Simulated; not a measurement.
`[CH3][Al]([OH])[AlH2]` + HI → `[AlH2][I]` + `[CH3][AlH][OH]`  (cleavage of the Al–Al bond)

Gas-phase electronic energies from the program, PBE0-D4/def2-TZVP geometries. CCSD(T)/CBS is the MP2 limit (def2-TZVPP, def2-QZVPP) plus CCSD(T) − MP2 in def2-TZVPP, frozen cores. Functionals use def2-TZVPP. B3LYP here is the variant with VWN-RPA as its local correlation; programs differ in this. HSE06 is defined as in plane-wave codes. def2 core potentials past Kr. For I outer-core shells are correlated without core-valence functions, which leaves a few kJ/mol of doubt a bond. One conformer a species, not always the lowest.

| level | ΔE (kJ/mol) | difference from CCSD(T)/CBS |
| --- | --- | --- |
| LDA (SPW92) | -144.3 | 18.3 |
| PBE-D4 | -143.9 | 18.7 |
| revPBE-D4 | -144.1 | 18.5 |
| BLYP-D4 | -151.6 | 11.0 |
| r2SCAN-D4 | -162.0 | 0.6 |
| B97M-V | -164.8 | -2.2 |
| B3LYP-D4 | -157.9 | 4.7 |
| r2SCAN0-D4 | -165.9 | -3.3 |
| HSE06-D4 | -152.3 | 10.3 |
| BHLYP-D4 | -167.3 | -4.7 |
| CAM-B3LYP-D4 | -160.3 | 2.3 |
| ωB97X-V | -158.8 | 3.8 |
| ωB97M-V | -169.2 | -6.6 |
| PBE-QIDH | -164.0 | -1.4 |
| PBE | -144.0 | 18.6 |
| revPBE | -143.9 | 18.7 |
| BLYP | -151.4 | 11.2 |
| r2SCAN | -162.4 | 0.2 |
| PBE0 | -152.4 | 10.2 |
| B3LYP | -157.8 | 4.8 |
| r2SCANh | -164.0 | -1.4 |
| r2SCAN0 | -166.3 | -3.7 |
| BHLYP | -166.8 | -4.2 |
| CAM-B3LYP | -160.7 | 1.9 |
| LC-ωPBE | -157.3 | 5.3 |
| RPA@PBE/def2-TZVPP | -148.1 | 14.5 |
| HF/def2-SVP | -179.3 | -16.7 |
| MP2/def2-SVP | -175.8 | -13.2 |
| CCSD/def2-SVP | -162.9 | -0.3 |
| CCSD(T)/def2-SVP | -161.2 | 1.4 |
| MP2/def2-TZVPP | -173.2 | -10.6 |
| SCS-MP2/def2-TZVPP | -168.0 | -5.4 |
| CCSD/def2-TZVPP | -156.9 | 5.7 |
| CCSD(T)/def2-TZVPP | -155.7 | 6.9 |
| HF/def2-QZVPP | -175.2 | -12.6 |
| MP2/def2-QZVPP | -177.1 | -14.5 |
| SCS-MP2/def2-QZVPP | -171.9 | -9.3 |
| HF/CBS(def2) | -175.2 | -12.6 |
| MP2/CBS(def2) | -180.1 | -17.5 |
| CCSD/CBS(def2) | -163.8 | -1.2 |
| CCSD(T)/CBS | -162.6 | 0 |

Largest T1 diagnostic among the species: 0.012.

From PBE to PBE0 (25 % exact exchange), in def2-TZVPP and without D4, ΔE moves by −8.3 kJ/mol. Leaving LDA and LC-ωPBE aside and taking each functional with its dispersion term where it has one, the values spread over 25.2 kJ/mol, from ωB97M-V to PBE-D4.

CCSD(T)/CBS has its own doubt, a few kJ/mol and more with outer-core shells, so smaller differences from it don't rank the levels.

Wall-clock times of runs on species here (2 to 10 atoms): CCSD(T)/def2-SVP single point (4 runs), 0.35 to 3.4 s each; PBE0-D4/def2-TZVPP single point (4 runs), 0.35 to 3.9 s each; B3LYP-D4/def2-TZVPP single point (4 runs), 0.4 to 6.5 s each; CCSD(T)/def2-QZVPP single point (2 runs), 2.6 to 7.5 s each; wB97M-V/def2-TZVPP single point (4 runs), 1.2 to 16 s each; PBE0-D4/def2-TZVP vibrational analysis (4 runs), 3.6 s to 2.6 min each. They ran on 2 to 4 threads of Arm Neoverse V1 or Arm Neoverse V2 (where recorded). Some hosts were shared, so the times are rough. The program was a development build.
